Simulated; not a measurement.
Species: the bohrium ion Bh7+. Configuration: [Rn] 5f14.

All-electron calculation, non-relativistic Kohn-Sham, TPSS, spin-polarised, spherical densities, point nucleus; meta-GGA in the generalised Kohn-Sham scheme; relativity is left out, which matters for an element this heavy. Program: a radial shooting solver on a logarithmic mesh with Libxc functionals.

Energy parts (hartree):
part                       energy
total                 -36728.3196
kinetic                36722.2047
electron-nucleus      -86799.1892
Hartree                13902.9168
exchange-correlation    -554.2518

Orbitals (lengths in bohr, moments of r in powers of bohr):
| orbital | occ. | eigenvalue (hartree) | <1/r> |
|---|---|---|---|
| 1s | 2 | -5057.386 | 106.5 |
| 2s | 2 | -906.9916 | 25.41 |
| 2p | 6 | -881.8518 | 25.46 |
| 3s | 2 | -242.6614 | 10.14 |
| 3p | 6 | -229.9771 | 10.11 |
| 3d | 10 | -206.3532 | 10.08 |
| 4s | 2 | -68.73907 | 4.737 |
| 4p | 6 | -62.56502 | 4.668 |
| 4d | 10 | -51.00176 | 4.538 |
| 4f | 14 | -34.76449 | 4.350 |
| 5s | 2 | -18.32475 | 2.299 |
| 5p | 6 | -15.69654 | 2.214 |
| 5d | 10 | -10.96435 | 2.031 |
| 6s | 2 | -5.24837 | 1.031 |
| 5f | 14 | -5.06531 | 1.660 |
| 6p | 6 | -4.40091 | 0.9507 |

The highest occupied level is 6p at -119.75 eV. For comparison, the ionisation energy in NIST's Atomic Spectra Database is 134 eV (theoretical). In exact Kohn-Sham theory the highest level is minus the ionisation energy, but local and semilocal functionals leave it too shallow, through self-interaction and a potential that decays too fast; potentials with the right tail come closer.

The run behind this needed 0.25 s on one thread (processor not recorded).
